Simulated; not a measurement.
`[CH3][W]([NH2])(=[O])=[S]` + CH₃OH → `C[O][W]([NH2])(=[O])=[S]` + CH₄ at 500 K and 1 bar (ligand exchange at a W–C bond).

Program: an electronic-structure code. Geometries: PBE0-D4/def2-TZVP. ΔE: electronic, gas phase. CCSD(T)/CBS adds triple-zeta CCSD(T) − MP2 to the extrapolated MP2 energy (def2 sets, frozen cores). This one scheme is used for every species. def2 core potentials past Kr. For W outer-core shells are correlated without core-valence functions, which leaves a few kJ/mol of doubt a bond. Each species was taken in one conformer, which may not be the lowest.

```json
{"species": "`[CH3][W]([NH2])(=[O])=[S]`", "CCSD(T)/CBS energy (Eh)": "-635.80701", "H − E (kJ/mol)": "224.1", "S (J/(mol·K))": "434.7"}
{"species": "CH₃OH", "CCSD(T)/CBS energy (Eh)": "-115.61712", "H − E (kJ/mol)": "157.0", "S (J/(mol·K))": "265.4"}
{"species": "`C[O][W]([NH2])(=[O])=[S]`", "CCSD(T)/CBS energy (Eh)": "-711.00548", "H − E (kJ/mol)": "246.0", "S (J/(mol·K))": "481.1"}
{"species": "CH₄", "CCSD(T)/CBS energy (Eh)": "-40.46206", "H − E (kJ/mol)": "135.6", "S (J/(mol·K))": "206.8"}
```

H − E and S are ideal-gas, rigid-rotor, harmonic terms from PBE0-D4/def2-TZVP, for one conformer and one mirror image of each species. 1 Eh = 2625.50 kJ/mol, R = 8.31446 J/(mol·K).

By hand: ΔE, ΔH, ΔS and ΔG.

ΔE = (-711.00548) + (-40.46206) − (-635.80701) − (-115.61712) = -0.04341 Eh = -114.0 kJ/mol. Δ(H − E) = 246.0 + 135.6 − 224.1 − 157.0 = 0.5, so ΔH = -113.5 kJ/mol. ΔS = 481.1 + 206.8 − 434.7 − 265.4 = -12.2 J/(mol·K). ΔG = -113.5 − 500 × (-12.2)/1000 = -107.4 kJ/mol.

By hand: the equilibrium constant, and the temperature at which ΔG would vanish if ΔH and ΔS stayed fixed.

log₁₀ K = −ΔG/(RT ln 10) = 11.2. ΔG = 0 at ΔH/ΔS = 9303 K, far beyond where these terms or the molecules hold.

The number of gas molecules stays the same, so ΔS is small and ΔH decides. A doubt of 5 kJ/mol in ΔE shifts log₁₀ K by 0.5 here. Other conformers and mirror images would add mixing entropy, several J/(mol·K) or more a flexible species. Modes under 60 cm⁻¹, often nearly free rotors, make the harmonic entropy too high. These are equilibria of isolated gas molecules and say nothing of rates. Largest T1 diagnostic: 0.022 (customary marks: 0.02 for closed shells, 0.045 for open ones).

Wall times of runs on species here (5 to 11 atoms): PBE0-D4/def2-TZVP relaxation (4 runs), 0.85 s to 2.2 min each on 2 to 4 threads, plus one NVIDIA H100 GPU for one of the runs; PBE0-D4/def2-TZVP vibrational analysis (4 runs), 1.7 s to 2.4 min each on 2 to 4 threads, plus one NVIDIA H100 GPU for one of the runs. They ran on AMD EPYC 7R13 or Arm Neoverse V2 (where recorded). Some hosts and some GPUs were shared with other jobs. The program was a development build.
